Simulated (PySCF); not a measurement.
This PySCF input asks for the NMR shieldings of SMILES C#C[CH2][GeH2]/[CH]=C\C, C₆H₁₀Ge; the geometry comes from GFN2-xTB.

```python
import basis_set_exchange as bse
import numpy as np
from pyscf import gto, dft
from pyscf.prop import nmr

atoms = """
C    -3.436096    1.145730   -0.135932
C    -2.857391    0.211287    0.339748
C    -2.122483   -0.895004    0.899530
Ge   -0.278503   -0.992582    0.153640
C     0.595696    0.724463    0.461493
C     1.887687    1.003242    0.360029
C     2.948558    0.033656   -0.027141
H    -3.968246    1.953244   -0.542188
H    -2.060103   -0.772889    1.984696
H    -2.655954   -1.826983    0.698117
H    -0.334128   -1.333997   -1.314279
H     0.440743   -2.146790    0.815382
H    -0.082731    1.520037    0.747991
H     2.242602    2.007561    0.570855
H     3.501272    0.405386   -0.889248
H     2.513138   -0.933338   -0.273245
H     3.658944   -0.090993    0.790106
"""
names = dict.fromkeys(["C", "Ge", "H"], "pcSseg-1")
basis = {el: gto.basis.parse(bse.get_basis(n, elements=[el], fmt="nwchem")) for el, n in names.items()}
mol = gto.M(atom=atoms, basis=basis, charge=0, verbose=0)
mf = dft.RKS(mol, xc="PBE0")
mf.grids.level = 2
mf.grids.alignment = dft.numint.BLKSIZE   # the property module wants whole blocks of grid points
mf.conv_tol = 1e-9
mf.kernel()

calc = nmr.RKS(mf)   # GIAO
C = mf.mo_coeff
Co = C[:, mf.mo_occ > 0]
resp = mf.gen_response(singlet=True, hermi=2)
def vind(x):   # induced exchange potential for any number of trial vectors
    d = np.einsum("pi,xij,qj->xpq", C, 2 * x.reshape(-1, C.shape[1], Co.shape[1]), Co, optimize=True)
    return np.einsum("xpq,pi,qj->xij", resp(d - d.transpose(0, 2, 1)), C, Co, optimize=True).ravel()
mo1, _ = nmr.rhf.solve_mo1(calc, with_cphf=vind)
sigma = calc.kernel(mo1)
for i, s in enumerate(sigma):   # ppm
    w = np.linalg.eigvalsh((s + s.T) / 2)
    print("%2d %-2s iso %8.1f  s11 %8.1f  s22 %8.1f  s33 %8.1f" % (i, mol.atom_pure_symbol(i), w.mean(), *w))
```

**Question.** What are the results?

**Answer.** 
```
 0 C  iso    113.3  s11     37.8  s22     45.3  s33    256.8
 1 C  iso    100.4  s11     -2.0  s22      8.3  s33    294.9
 2 C  iso    185.1  s11    175.5  s22    180.4  s33    199.3
 3 Ge iso   1505.8  s11   1427.0  s22   1487.9  s33   1602.4
 4 C  iso     60.1  s11    -44.8  s22     68.7  s33    156.5
 5 C  iso     33.4  s11    -92.5  s22     34.6  s33    158.0
 6 C  iso    161.7  s11    150.1  s22    153.1  s33    182.0
 7 H  iso     30.4  s11     24.8  s22     25.2  s33     41.1
 8 H  iso     29.8  s11     24.3  s22     28.2  s33     36.8
 9 H  iso     29.8  s11     23.7  s22     28.2  s33     37.4
10 H  iso     27.3  s11     20.6  s22     22.8  s33     38.4
11 H  iso     27.2  s11     20.2  s22     23.1  s33     38.3
12 H  iso     25.7  s11     22.2  s22     25.1  s33     29.6
13 H  iso     24.8  s11     22.6  s22     23.7  s33     28.2
14 H  iso     29.7  s11     26.3  s22     27.0  s33     35.7
15 H  iso     30.0  s11     25.0  s22     31.6  s33     33.4
16 H  iso     29.7  s11     26.4  s22     26.9  s33     35.8
```

These numbers come from an equivalent density-fitted implementation of the same equations, which agrees with the script to about 0.01 ppm for H and up to a few tenths of a ppm for heavy atoms, so last digits may differ.

Relativistic effects, spin–orbit coupling among them, are left out; they matter for Ge and for the light atoms bonded to it.

Size and cost of the density-fitted run: 193 basis functions, 52 s wall time on 1 thread of an Arm Neoverse N1, shared host; peak memory 0.99 GiB.
